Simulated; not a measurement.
`C[C](=O)[GaH2]` + `BO` → `B[O][GaH2]` + acetaldehyde  (ligand exchange at a Ga–C bond)

Isolated molecules relaxed with PBE0-D4/def2-TZVP; ΔE leaves out vibrations. CCSD(T)/CBS adds triple-zeta CCSD(T) − MP2 to the extrapolated MP2 energy (def2 sets, frozen cores). This one scheme is used for every species. DFT in def2-TZVPP. For Ga outer-core shells are correlated without core-valence functions, which leaves a few kJ/mol of doubt a bond. Scalar relativity is left out up to krypton.

```json
{"level": "r2SCAN0-D4", "ΔE (eV)": "-0.85"}
{"level": "revPBE", "ΔE (eV)": "-0.72"}
```

Question: What does CCSD(T)/CBS give? (Best estimate.)

Answer: The calculation gave: -0.81 eV. The listed levels differ from it by -0.04, 0.09 eV.

Largest T1 diagnostic among the species: 0.017.

In def2-TZVPP, CCSD(T) changes the Hartree–Fock value by +0.27 eV (the triples alone add +0.05 eV) and MP2 changes it by +0.24 eV. From r2SCAN to r2SCAN0 (25 % exact exchange), in def2-TZVPP and without D4, ΔE moves by −0.06 eV.

CCSD(T)/CBS has its own doubt, a few kJ/mol and more with outer-core shells, so smaller differences from it don't rank the levels.

Wall-clock times of runs on species here (5 to 9 atoms): PBE0-D4/def2-TZVPP single point (4 runs), 0.65 to 3.8 s each; PBE0-D4/def2-TZVP vibrational analysis (4 runs), 13 s to 2.6 min each. They ran on 2 to 4 threads of various Arm Neoverse processors (where recorded). Some hosts were shared, so the times are rough. The program was a development build.
